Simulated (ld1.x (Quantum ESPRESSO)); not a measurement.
# Cutoff test, polonium (Po), ultrasoft

```json
{
 "Element": "polonium",
 "Generator": "ld1.x (Quantum ESPRESSO) 7.5",
 "Type": "ultrasoft",
 "Functional": "PBEsol",
 "Relativity": "scalar-relativistic",
 "Frozen core": "[Xe] 4f14 5d10",
 "Valence charge": "6",
 "Reference configuration": "6s1.75 6p4.25",
 "Partial waves": "6s (bound): rcut 1.75, rcutus 2.10 bohr; 6s channel at 2 Ry: rcut 1.75, rcutus 2.10 bohr; 6p (bound): rcut 2.30, rcutus 2.55 bohr; 6p channel at 0.05 Ry: rcut 2.30, rcutus 2.55 bohr",
 "Local potential": "all-electron potential smoothed inside 1.98 bohr (lloc = -1)",
 "Core correction": "a·sin(br)/r model core, default radius (core density twice the valence density)",
 "Augmentation charge": "built from norm-conserving waves at rcut, not smoothed further"
}
```

The pseudo-atom Hamiltonian at the reference potential is diagonalised in spherical Bessel functions j_l(qr) that vanish at 20 bohr, with q² up to the cutoff. All-electron valence levels (Ry): 6s -1.2659, 6p -0.4273.

How do the lowest levels (Ry) of each channel move with the cutoff, and are there ghosts?

| cutoff (Ry) | s #1 | s #2 | p #1 | d #1 | d #2 | f #1 | f #2 | Σ f·Δε (mRy) |
| --- | --- | --- | --- | --- | --- | --- | --- | --- |
| 8 | -1.2655 | -0.0450 | -0.4265 | -0.1503 | 0.0682 | 0.1120 | 0.2343 | 4.4 |
| 10 | -1.2656 | -0.0453 | -0.4270 | -0.2161 | 0.0666 | 0.1120 | 0.2343 | 1.7 |
| 12 | -1.2656 | -0.0454 | -0.4272 | -0.2699 | 0.0657 | 0.1120 | 0.2343 | 0.9 |
| 15 | -1.2657 | -0.0454 | -0.4273 | -0.3092 | 0.0650 | 0.1120 | 0.2342 | 0.5 |
| 18 | -1.2658 | -0.0454 | -0.4273 | -0.3439 | 0.0646 | 0.1120 | 0.2342 | 0.3 |
| 400 | -1.2659 | -0.0454 | -0.4273 | -0.3667 | 0.0643 | 0.1120 | 0.2342 | 0.0 |

Result: ghost state, extra bound levels that the all-electron valence spectrum of the same l lacks: d at -5.0 eV (a true bound ghost makes a file unfit for plane-wave use); 10 mRy is reached at 8 Ry and 1 mRy at 12 Ry.

Its largest configuration-test error is -424 meV.

The run behind this took 1.7 s of wall time on one thread (processor not recorded).
